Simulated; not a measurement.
The numbers below are computed, except where a source is named.
Cm77+, 19 electrons, occupied as [Ar] 3d1. Level of theory: Dirac Kohn-Sham, relativistic LDA (MacDonald-Vosko exchange, VWN5 correlation), spin-unpolarised, spherical densities, finite nucleus; open shells fill j = l - 1/2 first; Fermi nuclear charge, rms radius 5.8153 fm (a radial shooting solver on a logarithmic mesh with Libxc functionals).

Unscreened Slater integrals over Kohn-Sham orbitals (eV). Large and small components are both included. Empty in this configuration: 3d5/2.

F0(3d3/2,3d3/2): 209.13
F2(3d3/2,3d3/2): 107.12
F0(3d3/2,3p3/2): 188.47
F2(3d3/2,3p3/2): 87.265
G1(3d3/2,3p3/2): 86.143
G3(3d3/2,3p3/2): 58.666
F0(3d3/2,3p1/2): 202.45
G1(3d3/2,3p1/2): 109.74
F0(3d3/2,3s1/2): 194.27
G2(3d3/2,3s1/2): 76.192
F0(3d3/2,3d5/2): 204.88
F2(3d3/2,3d5/2): 105.63
G2(3d3/2,3d5/2): 101.81
G4(3d3/2,3d5/2): 65.970
F0(3p3/2,3p3/2): 176.76
F2(3p3/2,3p3/2): 86.993
F0(3p3/2,3p1/2): 187.26
G2(3p3/2,3p1/2): 85.006
F0(3p3/2,3s1/2): 180.98
G1(3p3/2,3s1/2): 115.50
F0(3p3/2,3d5/2): 185.41
F2(3p3/2,3d5/2): 87.897
G1(3p3/2,3d5/2): 89.327
G3(3p3/2,3d5/2): 60.904
F0(3p1/2,3p1/2): 201.01
F0(3p1/2,3s1/2): 192.62
G1(3p1/2,3s1/2): 116.18
F0(3p1/2,3d5/2): 198.58
G3(3p1/2,3d5/2): 70.891
F0(3s1/2,3s1/2): 186.11
F0(3s1/2,3d5/2): 190.99
G2(3s1/2,3d5/2): 77.911
F0(3d5/2,3d5/2): 200.98
F2(3d5/2,3d5/2): 104.56
F4(3d5/2,3d5/2): 67.811

Timing: the calculation behind this took 0.07 s of wall time on one thread (processor not recorded).
